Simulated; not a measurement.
Values are calculated unless marked as measured or tabulated.
Pd, configuration [Kr] 4d10 (the NIST ground configuration).

Level of theory: Dirac Kohn-Sham, PBEsol, spin-unpolarised, spherical densities, finite nucleus; Fermi nuclear charge, rms radius 4.5318 fm (a radial shooting solver on a logarithmic mesh with Libxc functionals).

Energy parts (hartree):
total: -5044.38340
kinetic: 5268.20875
electron-nucleus: -12230.34299
Hartree: 2059.49480
exchange-correlation: -141.74396

Orbitals (lengths in bohr, moments of r in powers of bohr; r(max) is where P^2 peaks):
orbital	occ.	eigenvalue (hartree)	r(max)	small-component weight
1s1/2	2	-887.0483	0.02066	2.83e-02
2s1/2	2	-129.4859	0.1170	5.91e-03
2p1/2	2	-120.1289	0.09052	5.92e-03
2p3/2	4	-114.2761	0.09469	5.69e-03
3s1/2	2	-23.33478	0.3422	1.65e-03
3p1/2	2	-19.64099	0.3286	1.59e-03
3p3/2	4	-18.62077	0.3384	1.53e-03
3d3/2	4	-12.07322	0.2806	1.41e-03
3d5/2	6	-11.86973	0.2834	1.40e-03
4s1/2	2	-3.13092	0.8512	4.08e-04
4p1/2	2	-1.99115	0.8929	3.51e-04
4p3/2	4	-1.82768	0.9183	3.33e-04
4d3/2	4	-0.15875	1.093	1.74e-04
4d5/2	6	-0.14272	1.106	1.68e-04
5s1/2	0	-0.12123	2.662	3.07e-05

The highest occupied level is 4d5/2 at -3.884 eV. The density falls to 0.001 e/bohr^3 at r = 4.07 bohr.

Run time: the run behind this took 0.14 s of wall time on one thread (processor not recorded).
